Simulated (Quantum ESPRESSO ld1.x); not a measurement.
Pa+, configuration [Rn] 5f3 7s1 (not the ground configuration). Calculated with ld1.x of Quantum ESPRESSO 7.5: scalar-relativistic Kohn-Sham, exchange-only B88, spin-unpolarised, spherical densities, point nucleus.

Unscreened Slater integrals over Kohn-Sham orbitals (eV). Empty in this configuration: 6d, 6f, 7p.

F0(6f,6f): 2.0450
F2(6f,6f): 1.1050
F4(6f,6f): 0.73216
F6(6f,6f): 0.53955
F0(6f,7p): 2.5316
F2(6f,7p): 0.84545
G2(6f,7p): 0.50026
G4(6f,7p): 0.33404
F0(6f,5f): 2.6714
F2(6f,5f): 0.20453
F4(6f,5f): 0.073855
F6(6f,5f): 0.046087
G0(6f,5f): 0.089543
G2(6f,5f): 0.076788
G4(6f,5f): 0.053523
G6(6f,5f): 0.039877
F0(6f,6d): 2.6061
F2(6f,6d): 0.41409
F4(6f,6d): 0.14862
G1(6f,6d): 0.11774
G3(6f,6d): 0.083727
G5(6f,6d): 0.061776
F0(6f,7s): 2.5853
G3(6f,7s): 0.14519
F0(7p,7p): 4.4818
F2(7p,7p): 2.4591
F0(7p,5f): 5.6859
F2(7p,5f): 1.1758
G2(7p,5f): 0.40165
G4(7p,5f): 0.33655
F0(7p,6d): 5.2750
F2(7p,6d): 2.1355
G1(7p,6d): 1.5777
G3(7p,6d): 1.1226
F0(7p,7s): 5.0588
G1(7p,7s): 2.7858
F0(5f,5f): 14.483
F2(5f,5f): 6.7721
F4(5f,5f): 4.2918
F6(5f,5f): 3.1064
F0(5f,6d): 9.1453
F2(5f,6d): 3.2324
F4(5f,6d): 1.8084
G1(5f,6d): 2.6424
G3(5f,6d): 1.7541
G5(5f,6d): 1.2619
F0(5f,7s): 7.5144
G3(5f,7s): 0.79693
F0(6d,6d): 7.5165
F2(6d,6d): 3.8729
F4(6d,6d): 2.5328
F0(6d,7s): 6.6269
G2(6d,7s): 2.7344
F0(7s,7s): 6.1142

Derived for the open shells (J is the average intra-shell exchange parameter used in DFT+U). 5f: F4/F2 = 0.634, F6/F2 = 0.459, J = (286 F2 + 195 F4 + 250 F6)/6435 = 0.5517 eV.

Timing: the calculation behind this took 1.4 s on one thread (processor not recorded).
